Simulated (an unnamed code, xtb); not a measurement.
One start relaxed at several levels (xtb for GFN2-xTB, else the unnamed code in def2-TZVP; the unnamed code runs unrestricted): CH7Si2 (intended: SMILES [SiH3][CH][SiH3]), torsions set: Si1-C2-Si3-H8 = 60 deg, H4-Si1-C2-Si3 = -60 deg.

```xyz
10

Si    -0.0942     1.6679     0.2256
C      0.2833    -0.1175     0.5896
Si    -0.0219    -1.6228    -0.4600
H      0.6279     2.0825    -0.9814
H     -1.5350     1.8406    -0.0105
H      0.3007     2.5129     1.3530
H      0.7709    -0.3080     1.5400
H      0.7070    -1.4919    -1.7287
H     -1.4552    -1.7372    -0.7710
H      0.4164    -2.8264     0.2435
```
Charge 0, spin multiplicity 2.

The start has about Cs symmetry, which a relaxation tends to keep; saddle points are then followed down their imaginary modes, and whether a run stops on one can hang on numerical noise. Bonds are judged by distance (1.2 times the sum of covalent radii, 1.32 for bridging hydrogen, 1.5 where pieces are held stiffly; atoms across a flat four-ring of two O, N, S or halogen bridges, and doubly bridged s-block atoms, are not joined).

The multiplicity alone is fixed; the levels may sit in different spatial states.

| level | first stationary point | lowering from it (kcal/mol) | final structure | point group | C–Si bonds (Å) | C–H bonds (Å) | Si–H bonds (Å) | lowest mode (cm⁻¹) | rough cost (core-s, shared machine) |
|---|---|---|---|---|---|---|---|---|---|
| GFN2-xTB | saddle of order 2, 44i, 23i cm⁻¹ | 0.2 | same bonds | Cs | 1.859 | 1.084 | 1.462 to 1.470 | 33 | - |
| PBE | minimum | 0.0 | same bonds | C2v | 1.852 | 1.098 | 1.494 to 1.501 | 45 | 300 |
| PBE0 | minimum | 0.0 | same bonds | C2v | 1.846 | 1.091 | 1.486 to 1.490 | 42 | 300 |

GFN2-xTB: This xTB method has no spin polarisation; the multiplicity only sets the occupations. Its run ended on a very flat SiH3 torsion, so Cs rather than C2v may only reflect where the relaxation stopped.
PBE, PBE0: At the end point <S²> = 0.75.
